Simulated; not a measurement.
Reaction (substitution at a C–C bond): `BCC(C)O` + `C=C(N)O` → `C=C(N)OC` + `BCCO`

Program: an electronic-structure code. Geometries: PBE0-D4/def2-TZVP. ΔE: electronic, gas phase. CCSD(T)/CBS is the MP2 limit (def2-TZVPP, def2-QZVPP) plus CCSD(T) − MP2 in def2-TZVPP, frozen cores. Each species was taken in one conformer, which may not be the lowest.

```json
{"level": "MP2/def2-TZVPP", "ΔE (kJ/mol)": "62.0"}
{"level": "MP2/def2-QZVPP", "ΔE (kJ/mol)": "63.0"}
```

**Question.** What does CCSD(T)/CBS give? (An estimate is asked.)

**Answer.** The calculation gave: +59.9 kJ/mol. The listed levels differ from it by 2.1, 3.1 kJ/mol.

Largest T1 diagnostic among the species: 0.012.

In def2-TZVPP, CCSD(T) changes the Hartree–Fock value by +6.5 kJ/mol (the triples alone add −0.0 kJ/mol) and MP2 changes it by +10.7 kJ/mol.

CCSD(T)/CBS has its own doubt, a few kJ/mol and more with outer-core shells, so smaller differences from it don't rank the levels.

Wall times of runs on species here: PBE0-D4/def2-TZVP vibrational analysis (3 runs), 74 s to 3.6 min each. They ran on 2 to 4 threads of Arm Neoverse N1 or Intel Xeon 6975P-C. Shared hosts; development build.
